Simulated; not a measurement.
Consider the homolysis of the C–Cl bond: `[CH3][GeH2][CH2]Cl` → `[CH2][GeH2][CH3]`• + Cl•.

Computed with an electronic-structure code on PBE0-D4/def2-TZVP structures; ΔE is electronic, products minus reactants. CCSD(T)/CBS is the MP2 limit (def2-TZVPP, def2-QZVPP) plus CCSD(T) − MP2 in def2-TZVPP, frozen cores. This one scheme is used for every species, atoms too. No spin–orbit coupling; open shells (•) take unrestricted orbitals. Spin–orbit coupling would lower the free atoms: a little for Cl. Bonds to Ge are less sure, by a few kJ/mol each and by 10 to 20 or more in all where they break to atoms, as the def2 sets lack core-valence functions. Scalar relativity is left out up to krypton. One conformer a species, not always the lowest.

`[CH3][GeH2][CH2]Cl`:

Z-matrix (Å, degrees):
```
C
Ge 1 1.947
H 1 1.091 2 110.5
H 1 1.091 2 110.3 3 -120.2
H 1 1.090 2 109.6 3 120.0
C 2 1.970 1 109.5 3 -176.5
H 2 1.544 1 111.2 3 64.9
H 2 1.539 1 111.3 3 -57.1
Cl 6 1.784 2 110.5 1 57.5
H 6 1.089 2 111.5 1 177.0
H 6 1.090 2 111.2 1 -61.6
```

`[CH2][GeH2][CH3]`•:

Cartesian coordinates in Å:
```
C 1.084 -0.092 -1.412
Ge -0.396 -0.563 -0.277
C -0.425 0.579 1.307
H 1.469 0.921 -1.459
H 1.563 -0.807 -2.072
H -0.275 -2.047 0.122
H -1.726 -0.396 -1.048
H 0.489 0.446 1.886
H -1.279 0.332 1.940
H -0.503 1.627 1.013
```

| species | SCS-MP2/def2-QZVPP energy (Eh) |
| --- | --- |
| `[CH3][GeH2][CH2]Cl` | -2615.85482 |
| `[CH2][GeH2][CH3]`• | -2156.04831 |
| Cl• | -459.66734 |

Question: Work out ΔE.

Answer: ΔE = (-2156.04831) + (-459.66734) − (-2615.85482) = 0.13917 Eh = +365.4 kJ/mol. CCSD(T)/CBS gives +360.3 kJ/mol.

Largest T1 diagnostic among the species: 0.011.

In def2-TZVPP, CCSD(T) changes the Hartree–Fock value by +136.7 kJ/mol (the triples alone add +15.0 kJ/mol) and MP2 changes it by +163.7 kJ/mol; breaking electron pairs costs correlation energy, which Hartree–Fock lacks. From PBE to PBE0 (25 % exact exchange), in def2-TZVPP and without D4, ΔE moves by −12.1 kJ/mol: exact exchange takes away binding that semilocal exchange gives to molecules. The D4 term adds +11.1 kJ/mol with B3LYP and +5.9 kJ/mol with PBE0; it sums over pairs of atoms, weighted by their polarisabilities, and B3LYP, whose exchange is more repulsive, gets the larger term.

B3LYP here is the variant with VWN-RPA as its local correlation; programs differ in this.

Wall-clock times of runs on species here (10 to 11 atoms): PBE0-D4/def2-TZVPP single point (2 runs), 3.4 to 5.5 s each; MP2/def2-QZVPP single point (2 runs), 21 to 38 s each; PBE0-D4/def2-TZVP relaxation (2 runs), 30 to 44 s each; PBE0-D4/def2-TZVP vibrational analysis, 1.7 min; CCSD(T)/def2-TZVPP single point (2 runs), 3.2 to 4 min each. They ran on 4 threads of Arm Neoverse V1. The hosts were shared, and the program was a development build.
